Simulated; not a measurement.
Values are calculated unless marked as measured or tabulated.
Fm53+, configuration [Kr] 4d10 4f0.5 5f0.5 (fractional occupations, a model configuration). Level of theory: scalar-relativistic Kohn-Sham, LDA (Slater exchange, VWN5 correlation), spin-polarised, spherical densities, point nucleus; open shells are filled with parallel spins first (spin-orbit coupling, left out, can overturn this in heavy ions) (a radial shooting solver on a logarithmic mesh with Libxc functionals).

Unscreened Slater integrals over Kohn-Sham orbitals (eV). They are taken over the spin-up orbitals. Empty in this configuration: 5s.

F0(5f,5f): 48.563
F2(5f,5f): 24.848
F4(5f,5f): 17.079
F6(5f,5f): 13.024
F0(5f,4f): 60.048
F2(5f,4f): 21.043
F4(5f,4f): 11.156
F6(5f,4f): 7.3516
G0(5f,4f): 5.6247
G2(5f,4f): 8.1567
G4(5f,4f): 6.7741
G6(5f,4f): 5.4606
F0(5f,4d): 58.564
F2(5f,4d): 20.736
F4(5f,4d): 10.793
G1(5f,4d): 4.7960
G3(5f,4d): 5.1001
G5(5f,4d): 4.4795
F0(5f,4p): 58.546
F2(5f,4p): 20.766
G2(5f,4p): 4.6131
G4(5f,4p): 4.3405
F0(5f,5s): 50.295
G3(5f,5s): 20.036
F0(4f,4f): 94.596
F2(4f,4f): 51.123
F4(4f,4f): 33.638
F6(4f,4f): 24.705
F0(4f,4d): 89.173
F2(4f,4d): 44.236
F4(4f,4d): 28.666
G1(4f,4d): 43.602
G3(4f,4d): 30.660
G5(4f,4d): 22.707
F0(4f,4p): 89.168
F2(4f,4p): 44.773
G2(4f,4p): 34.398
G4(4f,4p): 25.563
F0(4f,5s): 62.929
G3(4f,5s): 6.5836
F0(4d,4d): 86.239
F2(4d,4d): 43.777
F4(4d,4d): 29.820
F0(4d,4p): 86.127
F2(4d,4p): 43.905
G1(4d,4p): 54.605
G3(4d,4p): 34.975
F0(4d,5s): 61.860
G2(4d,5s): 7.5367
F0(4p,4p): 86.280
F2(4p,4p): 44.696
F0(4p,5s): 61.876
G1(4p,5s): 6.6342
F0(5s,5s): 52.499

Derived for the open shells (J is the average intra-shell exchange parameter used in DFT+U). 4f: F4/F2 = 0.658, F6/F2 = 0.483, J = (286 F2 + 195 F4 + 250 F6)/6435 = 4.251 eV. 5f: F4/F2 = 0.687, F6/F2 = 0.524, J = (286 F2 + 195 F4 + 250 F6)/6435 = 2.128 eV.

Timing: the calculation behind this needed 0.25 s (wall time) on one thread (processor not recorded).
